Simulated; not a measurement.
Results of a calculation; reference values are marked as such.
Ra, configuration [Rn] 7s2 (the NIST ground configuration).

Code: a radial shooting solver on a logarithmic mesh with Libxc functionals. Model: scalar-relativistic Kohn-Sham, r2SCAN, spin-unpolarised, spherical densities, finite nucleus; meta-GGA in the generalised Kohn-Sham scheme; Fermi nuclear charge, rms radius 5.7211 fm; hard spherical wall at 1.5 bohr.

Energy parts (eV):
total: -675954.72
kinetic: 795300.86
electron-nucleus: -1731499.75
Hartree: 272489.57
exchange-correlation: -12245.39

Orbitals (lengths in bohr, moments of r in powers of bohr; <r^-3> diverges for s and p1/2):
| orbital | occ. | eigenvalue (eV) | <r^-3> | <r> |
|---|---|---|---|---|
| 1s | 2 | -103983.7 | - | 0.01457 |
| 2s | 2 | -18949.77 | - | 0.06121 |
| 2p | 6 | -15932.03 | 39390 | 0.05642 |
| 3s | 2 | -4548.711 | - | 0.1579 |
| 3p | 6 | -3698.210 | 9392 | 0.1612 |
| 3d | 10 | -2904.412 | 1079 | 0.1466 |
| 4s | 2 | -971.1985 | - | 0.3458 |
| 4p | 6 | -693.9068 | 2365 | 0.3717 |
| 4d | 10 | -395.2594 | 242.6 | 0.3904 |
| 4f | 14 | -72.7559 | 50.80 | 0.4039 |
| 5s | 2 | -80.0096 | - | 0.7503 |
| 5p | 6 | -0.5114 | 495.8 | 0.8157 |
| 5d | 10 | 96.4727 | 51.53 | 0.8747 |
| 6s | 2 | 230.9376 | - | 0.9360 |
| 6p | 6 | 305.5487 | 664.4 | 0.9171 |
| 6d | 0 | 402.2811 | 89.13 | 0.8865 |
| 7s | 2 | 697.9433 | - | 0.8852 |
| 7p | 0 | 787.7838 | 954.8 | 0.8731 |

The highest occupied level is 7s at 697.94 eV. The configuration is held as typed, so some empty levels lie below it. Summed over all electrons, <r^2> = 29.80 bohr^2, which gives a Langevin (diamagnetic) susceptibility term of -23.6 x 10^-6 cm^3/mol. The electron density at the nucleus is 4.862e+06 e/bohr^3 (large components only). The density falls to 0.001 e/bohr^3 at r = 1.49 bohr. The pressure on the wall is 348000 GPa.

Cost: the calculation behind this took 0.14 s (wall time) on one thread (processor not recorded).
